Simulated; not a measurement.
The numbers below are computed, except where a source is named.
Mt I, 109 electrons, occupied as [Rn] 5f14 6d7 7s2 (a chosen configuration; the ground configuration is not known).

Level of theory: Dirac Kohn-Sham, exchange-only PBE, spin-unpolarised, spherical densities, finite nucleus; open shells are shared between the two j in proportion to 2j + 1; Fermi nuclear charge, rms radius 6.02 fm (estimated from 0.836 A^(1/3) + 0.57 fm) (a radial shooting solver on a logarithmic mesh with Libxc functionals).

Energy parts (hartree):
total: -43943.1879
kinetic: 60892.9890
electron-nucleus: -120005.7234
Hartree: 15827.4036
exchange: -657.8570

Orbitals (lengths in bohr, moments of r in powers of bohr; r(90%) holds 90 % of the orbital's charge):
| orbital | occ. | eigenvalue (hartree) | r(90%) | small-component weight |
|---|---|---|---|---|
| 1s1/2 | 2 | -6533.387 | 0.0196 | 1.92e-01 |
| 2s1/2 | 2 | -1309.607 | 0.0684 | 4.71e-02 |
| 2p1/2 | 2 | -1274.566 | 0.0579 | 4.76e-02 |
| 2p3/2 | 4 | -932.9383 | 0.0751 | 3.67e-02 |
| 3s1/2 | 2 | -347.8688 | 0.167 | 1.65e-02 |
| 3p1/2 | 2 | -330.8019 | 0.159 | 1.66e-02 |
| 3p3/2 | 4 | -248.7398 | 0.190 | 1.33e-02 |
| 3d3/2 | 4 | -221.8873 | 0.168 | 1.32e-02 |
| 3d5/2 | 6 | -207.3779 | 0.177 | 1.25e-02 |
| 4s1/2 | 2 | -97.52291 | 0.345 | 6.37e-03 |
| 4p1/2 | 2 | -89.24234 | 0.343 | 6.30e-03 |
| 4p3/2 | 4 | -66.13087 | 0.402 | 5.04e-03 |
| 4d3/2 | 4 | -53.18632 | 0.399 | 4.81e-03 |
| 4d5/2 | 6 | -49.34466 | 0.415 | 4.55e-03 |
| 4f5/2 | 6 | -32.32456 | 0.399 | 4.20e-03 |
| 4f7/2 | 8 | -31.20773 | 0.406 | 4.09e-03 |
| 5s1/2 | 2 | -24.36069 | 0.675 | 2.36e-03 |
| 5p1/2 | 2 | -20.72290 | 0.693 | 2.26e-03 |
| 5p3/2 | 4 | -14.26506 | 0.812 | 1.75e-03 |
| 5d3/2 | 4 | -8.95513 | 0.882 | 1.51e-03 |
| 5d5/2 | 6 | -8.02696 | 0.920 | 1.41e-03 |
| 6s1/2 | 2 | -4.04412 | 1.42 | 6.59e-04 |
| 6p1/2 | 2 | -2.80016 | 1.54 | 5.66e-04 |
| 5f5/2 | 6 | -1.87139 | 1.17 | 9.68e-04 |
| 5f7/2 | 8 | -1.69088 | 1.20 | 9.26e-04 |
| 6p3/2 | 4 | -1.57197 | 1.91 | 3.76e-04 |
| 7s1/2 | 2 | -0.26862 | 4.07 | 8.38e-05 |
| 6d3/2 | 2.8 | -0.23537 | 2.94 | 1.85e-04 |
| 6d5/2 | 4.2 | -0.15510 | 3.31 | 1.52e-04 |
| 7p1/2 | 0 | -0.07175 | 6.17 | 3.86e-05 |

The highest occupied level is 6d5/2 at -4.220 eV. The density falls to 0.001 e/bohr^3 at r = 4.62 bohr.

Cost: the run behind this needed 0.33 s on one thread (processor not recorded).
